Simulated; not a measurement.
Reactions of CH₇BOSSi (`O[SiH2]CBS`).

Calculated with an electronic-structure code (gas phase, PBE0-D4/def2-TZVP geometries, no zero-point term in ΔE). CCSD(T)/CBS adds triple-zeta CCSD(T) − MP2 to the extrapolated MP2 energy (def2 sets, frozen cores). This one scheme is used for every species. For Br outer-core shells are correlated without core-valence functions, which leaves a few kJ/mol of doubt a bond. Scalar relativity is left out up to krypton. One conformer a species, not always the lowest.

Order these by ΔE at CCSD(T)/CBS, lowest first. (An estimate is asked.)
A. `O[SiH2]CBS` + `CC(O)=S` → `CC(=S)O[SiH2]O` + `CBS`
B. `O[SiH2]CBS` + CH₃SH → `CSC[SiH2]O` + `BS`
C. `O[SiH2]CBS` → `O[SiH]` + `CBS`
D. `O[SiH2]CBS` + `O[SiH2][SiH3]` → `O[SiH2][SiH](O)[SiH3]` + `CBS`
E. `O[SiH2]CBS` + HBr → `O[SiH2]CBr` + `BS`
F. `O[SiH2]CBS` + H₂ → `BS` + `C[SiH2]O`

A (-15.0 kcal/mol), F (-0.8 kcal/mol), D (+5.0 kcal/mol), B (+14.1 kcal/mol), E (+17.9 kcal/mol), C (+47.4 kcal/mol).

Largest T1 diagnostic: 0.017, for `CC(O)=S`.

Wall-clock times of runs on species here: PBE0-D4/def2-TZVP vibrational analysis (11 runs), 0.15 s to 3.4 min each. They ran on 2 to 4 threads of various AMD EPYC, Arm Neoverse and Intel Xeon processors (where recorded). Some shared hosts; development build.
